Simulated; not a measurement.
`C#C[Si](F)(F)[GaH2]` + `N#CO` → `N#C[O][GaH2]` + `C#C[SiH](F)F` at 500 K and 1 bar (cleavage of the Ga–Si bond).

Program: an electronic-structure code. Geometries: PBE0-D4/def2-TZVP. ΔE: electronic, gas phase. CCSD(T)/CBS is the MP2 limit (def2-TZVPP, def2-QZVPP) plus CCSD(T) − MP2 in def2-TZVPP, frozen cores. This one scheme is used for every species. For Ga outer-core shells are correlated without core-valence functions, which leaves a few kJ/mol of doubt a bond. Scalar relativity is left out up to krypton. One conformer a species, not always the lowest.

```json
{"species": "`C#C[Si](F)(F)[GaH2]`", "CCSD(T)/CBS energy (Eh)": "-2490.57883", "H − E (kJ/mol)": "157.6", "S (J/(mol·K))": "475.3"}
{"species": "`N#CO`", "CCSD(T)/CBS energy (Eh)": "-168.48100", "H − E (kJ/mol)": "78.6", "S (J/(mol·K))": "266.9"}
{"species": "`N#C[O][GaH2]`", "CCSD(T)/CBS energy (Eh)": "-2093.04540", "H − E (kJ/mol)": "102.4", "S (J/(mol·K))": "354.4"}
{"species": "`C#C[SiH](F)F`", "CCSD(T)/CBS energy (Eh)": "-566.05448", "H − E (kJ/mol)": "127.8", "S (J/(mol·K))": "370.0"}
```

H − E and S are ideal-gas, rigid-rotor, harmonic terms from PBE0-D4/def2-TZVP, for one conformer and one mirror image of each species. 1 Eh = 2625.50 kJ/mol, R = 8.31446 J/(mol·K).

Problem. By hand: ΔE, ΔH, ΔS and ΔG.

Solution. ΔE = (-2093.04540) + (-566.05448) − (-2490.57883) − (-168.48100) = -0.04005 Eh = -105.2 kJ/mol. Δ(H − E) = 102.4 + 127.8 − 157.6 − 78.6 = -6.0, so ΔH = -111.2 kJ/mol. ΔS = 354.4 + 370.0 − 475.3 − 266.9 = -17.8 J/(mol·K). ΔG = -111.2 − 500 × (-17.8)/1000 = -102.3 kJ/mol.

Problem. By hand: the equilibrium constant, and the temperature at which ΔG would vanish if ΔH and ΔS stayed fixed.

Solution. log₁₀ K = −ΔG/(RT ln 10) = 10.7. ΔG = 0 at ΔH/ΔS = 6247 K, far beyond where these terms or the molecules hold.

ΔH outweighs TΔS. A doubt of 5 kJ/mol in ΔE shifts log₁₀ K by 0.5 here. Other conformers and mirror images would add mixing entropy, several J/(mol·K) or more a flexible species. Modes under 60 cm⁻¹, often nearly free rotors, make the harmonic entropy too high. These are equilibria of isolated gas molecules and say nothing of rates. Largest T1 diagnostic: 0.015 (customary marks: 0.02 for closed shells, 0.045 for open ones).

Wall times of runs on species here (4 to 9 atoms): PBE0-D4/def2-TZVPP single point (4 runs), 2.1 to 2.7 s each on 2 to 4 threads; MP2/def2-QZVPP single point (3 runs), 12 to 20 s each on 2 to 4 threads; CCSD(T)/def2-QZVPP single point, 18 s on one NVIDIA H100 GPU, with 2 threads; CCSD(T)/def2-TZVPP single point (4 runs), 6.6 s to 2.6 min each on 2 to 4 threads; PBE0-D4/def2-TZVP relaxation (4 runs), 18 s to 1.7 min each on 2 to 4 threads; PBE0-D4/def2-TZVP vibrational analysis (4 runs), 22 s to 2.2 min each on 2 to 4 threads. They ran on various AMD EPYC, Arm Neoverse and Intel Xeon processors (where recorded). Some hosts and some GPUs were shared with other jobs. The program was a development build.
